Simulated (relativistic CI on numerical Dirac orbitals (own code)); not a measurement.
# Line list: Electric-dipole lines, Ra³⁺

Calculated at this level of theory: Dirac-Coulomb-Breit CI, KLI orbitals optimised for each configuration, model QED, valence Slater integrals scaled by 0.85, P86 correlation energy added to each configuration (own radial code, finite nucleus).

CI space (outside the closed core [Xe] 4f14 5d10): 6s2 6p5, 6s2 6p4 6d, 6s 6p6, 6s2 6p4 6f, 6s2 6p4 7s, 6s2 6p4 5f, 6s2 6p4 7p, 6s 6p5 6d, 6s2 6p4 8s, 6s2 6p4 7d, 6s2 6p3 5f 6d, 6s2 6p4 8p, 6s 6p5 6f. Double excitations out of closed p, d and f shells are left out; levels of such configurations are missing from the list, as are those of other unlisted configurations, and high levels can miss mixing partners.

| λ vac (Å) | Lower | Upper | A (s⁻¹) | E lower (cm⁻¹) | E upper (cm⁻¹) |
| --- | --- | --- | --- | --- | --- |
| 396.71 | 6s2 6p5 2P°_1/2 [2] | 6s2 6p4 7d 2P_1/2 [167] | 1.49e+10 | 49259 | 301333 |
| 397.28 | 6s2 6p5 2P°_1/2 [2] | 6s2 6p4 7d 2D_3/2 [164] | 1.49e+10 | 49259 | 300970 |
| 409.26 | 6s2 6p5 2P°_3/2 [1] | 6s2 6p4 7d 2D_5/2 [88] | 1.33e+10 | 0 | 244341 |
| 410.25 | 6s2 6p5 2P°_3/2 [1] | 6s2 6p4 7d 2D_3/2 [85] | 1.56e+10 | 0 | 243751 |
| 412.23 | 6s2 6p5 2P°_3/2 [1] | 6s2 6p4 7d 2P_1/2 [84] | 1.83e+10 | 0 | 242586 |
| 469.73 | 6s2 6p5 2P°_3/2 [1] | 6s2 6p4 6d 2P_1/2 [57] | 5.15e+10 | 0 | 212888 |
| 475.71 | 6s2 6p5 2P°_3/2 [1] | 6s2 6p4 7s 2D_3/2 [56] | 1.02e+10 | 0 | 210210 |
| 476.00 | 6s2 6p5 2P°_1/2 [2] | 6s2 6p4 6d 2D_3/2 [114] | 3.17e+10 | 49259 | 259341 |
| 486.81 | 6s2 6p5 2P°_3/2 [1] | 6s2 6p4 6d 2D_5/2 [51] | 3.74e+10 | 0 | 205419 |
| 491.44 | 6s2 6p5 2P°_3/2 [1] | 6s2 6p4 6d 2P_3/2 [50] | 2.49e+10 | 0 | 203482 |
| 552.82 | 6s2 6p5 2P°_1/2 [2] | 6s2 6p4 6d 2S_1/2 [70] | 4.40e+10 | 49259 | 230150 |
| 596.31 | 6s2 6p5 2P°_1/2 [2] | 6s2 6p4 6d 2D_3/2 [65] | 2.40e+10 | 49259 | 216958 |
| 622.03 | 6s2 6p5 2P°_3/2 [1] | 6s2 6p4 6d 2D_5/2 [19] | 1.24e+10 | 0 | 160763 |
| 626.99 | 6s2 6p5 2P°_3/2 [1] | 6s2 6p4 6d 2D_3/2 [18] | 1.74e+10 | 0 | 159493 |
| 642.44 | 6s2 6p5 2P°_3/2 [1] | 6s2 6p4 6d 2D_5/2 [13] | 1.94e+09 | 0 | 155656 |
| 677.83 | 6s2 6p4 5f 4F°_9/2 [17] | 6s2 6p3 5f 6d 4H_11/2 [195] | 3.96e+09 | 159473 | 307004 |
| 868.72 | 6s2 6p4 6d 4D_3/2 [3] | 6s2 6p4 6f 4F°_5/2 [94] | 1.30e+09 | 133164 | 248276 |
| 881.96 | 6s2 6p4 6d 4D_5/2 [4] | 6s2 6p4 6f 4F°_7/2 [91] | 1.66e+09 | 133744 | 247128 |
| 891.47 | 6s2 6p4 6d 4D_7/2 [6] | 6s2 6p4 6f 4F°_9/2 [92] | 2.27e+09 | 135676 | 247851 |
| 899.01 | 6s2 6p4 6d 2G_9/2 [40] | 6s2 6p4 6f 2H°_11/2 [184] | 2.97e+09 | 194066 | 305300 |
| 916.65 | 6s2 6p4 6d 4F_9/2 [7] | 6s2 6p4 6f 4G°_11/2 [96] | 2.87e+09 | 139226 | 248319 |
| 926.94 | 6s2 6p4 6d 2F_7/2 [9] | 6s2 6p4 6f 2G°_9/2 [95] | 2.84e+09 | 140428 | 248310 |
| 1811.9 | 6s2 6p4 6d 4F_9/2 [7] | 6s2 6p4 7p 4D°_7/2 [42] | 7.46e+08 | 139226 | 194416 |
| 1899.0 | 6s2 6p4 7p 2D°_5/2 [33] | 6s2 6p4 7d 4F_7/2 [78] | 9.98e+08 | 184996 | 237656 |
| 1966.4 | 6s2 6p4 6d 4D_3/2 [3] | 6s2 6p4 7p 4P°_3/2 [32] | 3.49e+08 | 133164 | 184019 |
| 2166.4 | 6s2 6p4 7s 4P_5/2 [11] | 6s2 6p4 7p 4D°_7/2 [42] | 6.38e+08 | 148255 | 194416 |
| 2180.3 | 6s2 6p4 7s 4P_5/2 [11] | 6s2 6p4 7p 2D°_5/2 [41] | 4.43e+08 | 148255 | 194121 |
| 2248.4 | 6s2 6p4 7p 2D°_5/2 [41] | 6s2 6p4 7d 2F_7/2 [81] | 9.32e+08 | 194121 | 238596 |
| 2259.1 | 6s2 6p4 7p 4D°_7/2 [42] | 6s2 6p4 7d 4F_9/2 [82] | 1.12e+09 | 194416 | 238681 |
| 2796.1 | 6s2 6p4 7s 4P_5/2 [11] | 6s2 6p4 7p 4P°_3/2 [32] | 3.14e+08 | 148255 | 184019 |

Terms are leading LS components. Brackets give the number of a level in order of energy, since labels repeat. The list gives strong lines, with weight on those to low levels, without lines whose two gauges differ by over a factor of 2.5, among the lowest 200 of 587 levels, so that lines to higher ones, which can be the strongest, are missing, and without lines across small gaps between configurations, and without 16 lines that miss the measured interval by over 3.5 %, start from a term whose rates miss tabulated ones by over 60 %, have gauges far apart or, lacking measured levels, span too small a gap for the errors found; lines with a level outside our table were not tested and can miss by more. Levels whose partners in the same complex of configurations lie outside the list can be far off, and so can their lines. Rates are taken at the computed energies, electric ones in the length gauge.

For a near-neutral ion this model can misplace configurations by up to about 10,000 cm⁻¹ (more where the count of f electrons changes) and terms by 10 to 25 % of their spread. Rates follow the energies as ν³ (E1, M1) or ν⁵ (E2), so they and the lifetimes can be off by large factors. The fine structure of a lone outer electron comes out too small, for d and f at times inverted, and misplaced configurations move strength between like terms.

LS names give the leading component of a level, which can be under half, so a name can repeat, a term be missing and a line seem to break the LS rules.

The calculation behind this took 2.6 s (wall time) on one thread of Arm Neoverse N1. The host was shared, so the time is rough.
